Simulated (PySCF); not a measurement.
Species: C11H12.
SMILES: `C(=C/C#CC(C)C)/C#CC=C`

The closed-shell ground state was solved at several levels (PySCF, density fitting, gas phase, non-relativistic). Isolated species at its PBE0-D3(BJ)/def2-SVP geometry, gas phase.

```tsv
level	basis functions	HOMO (eV)	LUMO (eV)	gap (eV)	dipole (D)
B3LYP/pcJ-1	417	-5.94	-1.98	3.96	1.11
CAM-B3LYP/pcSseg-1	247	-7.27	-0.79	6.48	1.10
PBE0/def2-SVPD	316	-6.15	-1.85	4.30	1.15
```

(1) What might PBE0/pcSseg-1 (247 basis functions) give for the same quantities?

(2) Over all these levels, which gives the widest orbital gap and which the narrowest?

(3) How far do the dipole and the HOMO energy spread over the levels?

## Answers

(1) HOMO -6.16 eV, LUMO -1.84 eV, gap 4.32 eV, dipole 1.20 D.

(2) CAM-B3LYP/pcSseg-1 (range-separated hybrid) has the widest, 6.48 eV, and B3LYP/pcJ-1 (global hybrid, 20 % exact exchange) the narrowest, 3.96 eV. Functional and basis both differ between the two, so the spread mixes both effects.

(3) The dipole runs from 1.10 to 1.20 D (mean 1.14 D) and the HOMO from -7.27 to -5.94 eV.

Time and hardware: 4 timed runs behind this (inputs of 23 atoms) needed 54 s to 1.8 min of wall time each, on 2 threads of Intel Xeon Platinum 8259CL. Of these: CAM-B3LYP/pcSseg-1 NMR shielding, 54 s; B3LYP/pcJ-1 indirect spin-spin coupling, 1.8 min. Each time covers all that its run computed. The hosts were shared with other jobs, which can slow a run.
